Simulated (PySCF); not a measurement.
Computed structure and properties of [Ce(CO)]3+

System: [Ce(CO)]3+ (singlet in the valence; each metal's 4f electrons, 1 of them, lie in its core potential, out of spins and levels); start: template (C∞v). Method: PySCF 2.14.0, RKS PBE0, Ce lcecp-1-SVP with ECP47, C def2-SVP, O def2-SVP; non-relativistic Hamiltonian with scalar-relativistic core potentials where named; density fitting; no spin-orbit coupling.

Input of the relaxation:

```python
mol = gto.M(atom='''
Ce     0.00000     0.00000    -0.51874
C      0.00000     0.00000     1.93536
O      0.00000     0.00000     3.08536''',
    basis={'Ce': 'lcecp-1-SVP', 'C': 'def2-SVP', 'O': 'def2-SVP'},
    ecp={'Ce': 'lcecp-1-SVP'},
    charge=3, spin=0)
mf = dft.RKS(mol, xc='PBE0')
mf.grids.atom_grid = (50, 194)  # f atoms: unpruned, at least (60, 302)
mf = mf.density_fit()  # fitting sets: Ce AutoAux, C def2-universal-JKFIT, O def2-universal-JKFIT
mf.conv_tol = 1e-08; mf.max_cycle = 55
mf.kernel(dm0)  # dm0: converged density of the start geometry
# quasi-Newton relaxation in Cartesian coordinates to a largest gradient under 0.00045 Eh/bohr, steps kept in the point group
```

Run from Python with OMP_NUM_THREADS=2; the lines above give its settings. Where DIIS fails, smearing, a level shift and second-order steps follow.
It took 6.4 s on 2 threads of Arm Neoverse V2, with other jobs on the host, from the converged density of the start.

Course of the relaxation:

```csv
step,energy above end (eV),largest force component within the symmetry (eV/Å)
0,0.3439,7.009
1,0.3021,9.148
2,0.0453,0.992
3,0.0145,0.632
4,0.0005,0.107
5,0.0000,0.008
6,0.0000,0.001
```

Relaxed geometry (C∞v):

```xyz
3

Ce    0.0000    0.0000   -0.6821
C     0.0000    0.0000    2.0362
O     0.0000    0.0000    3.1478
```

| contact | Å |
| --- | --- |
| Ce1–C2 (CO) | 2.718 |

On the finer grid (75, 302):

```
HOMO                                                          : -27.92 eV
LUMO                                                          : -20.68 eV
Dipole about the centre of mass                               : 3.21 D
Set of Mulliken populations of Ce1 outside the core potential : s 2.05, p 6.03, d 0.21, f 0.01
D3(BJ) dispersion energy (not in the energies)                : -0.040 eV
```

```json
{"atom": "Ce1", "Mulliken (e)": "2.70", "Löwdin (e)": "2.53", "spin (e)": "0.00"}
{"atom": "C2", "Mulliken (e)": "0.03", "Löwdin (e)": "0.11", "spin (e)": "0.00"}
{"atom": "O3", "Mulliken (e)": "0.27", "Löwdin (e)": "0.36", "spin (e)": "0.00"}
```

The 4f levels lie in the core potential and are missing. Their spin isn't counted.

On the grid (50, 194), as all that follows. Harmonic modes: a minimum; lowest 243 cm⁻¹ (negative: unstable), highest 2409 cm⁻¹, zero-point energy 0.196 eV.

Taking off one CO (charge 0, singlet; the rest: singlet) in vacuum, both parts rigid, costs 2.44 eV; the small basis without counterpoise inflates it. Parting with an electron moved from the ligand to the metal can be far cheaper, even downhill.

Rigid scan of CO along the line from its metal:

```csv
distance to C2 (Å),energy (eV)
2.42,0.333
2.52,0.131
2.62,0.029
2.72,0.000
2.82,0.023
2.92,0.082
3.12,0.264
```

One start shape was tried, so this needn't be the lowest isomer.

An lcecp potential fixes the number of 4f electrons, so in runs with it no electron can move into or out of that shell.
